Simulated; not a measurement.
Two isomers of C2H8SSi2: A = `C[SiH]1[SiH2]CS1`, B = `C=C[SiH2][SiH2]S`.

Computed with an electronic-structure code on PBE0-D4/def2-TZVP structures; ΔE is electronic, products minus reactants. CCSD(T)/CBS is the MP2 limit (def2-TZVPP, def2-QZVPP) plus CCSD(T) − MP2 in def2-TZVPP, frozen cores. Functionals use def2-TZVPP. B3LYP here is the variant with VWN-RPA as its local correlation; programs differ in this. Each species was taken in one conformer, which may not be the lowest.

Task: Which isomer does CCSD(T)/CBS put lower? Give the gap. (An estimate is asked.)

Result: The calculation gave: A, by 16.5 kcal/mol.

Task: Give E(B) − E(A) in kcal/mol with PBE-D4, B3LYP-D4, r2SCAN-D4, PBE0-D4, B3LYP, HF/def2-TZVPP, CCSD(T)/def2-TZVPP. (Best estimate.)

Result: the program gave: PBE-D4 18.6, B3LYP-D4 14.0, r2SCAN-D4 17.9, PBE0-D4 20.2, B3LYP 13.4, HF/def2-TZVPP 10.1, CCSD(T)/def2-TZVPP 15.5. None reverses the order clearly.

Largest T1 diagnostic: 0.012.

From PBE to PBE0 (25 % exact exchange), in def2-TZVPP and without D4, E(B) − E(A) moves by +1.7 kcal/mol. In def2-TZVPP, CCSD(T) changes the Hartree–Fock value by +5.5 kcal/mol (the triples alone add +0.5 kcal/mol) and MP2 changes it by +8.8 kcal/mol.

Wall times of runs on species here (13 atoms): PBE-D4/def2-TZVPP single point (2 runs), 3 to 3.6 s each; CCSD(T)/def2-TZVPP single point (2 runs), 3.5 to 5 min each. They ran on 4 threads of Arm Neoverse V1 or Intel Xeon 6975P-C. The hosts were shared, so the times are rough. The program was a development build.
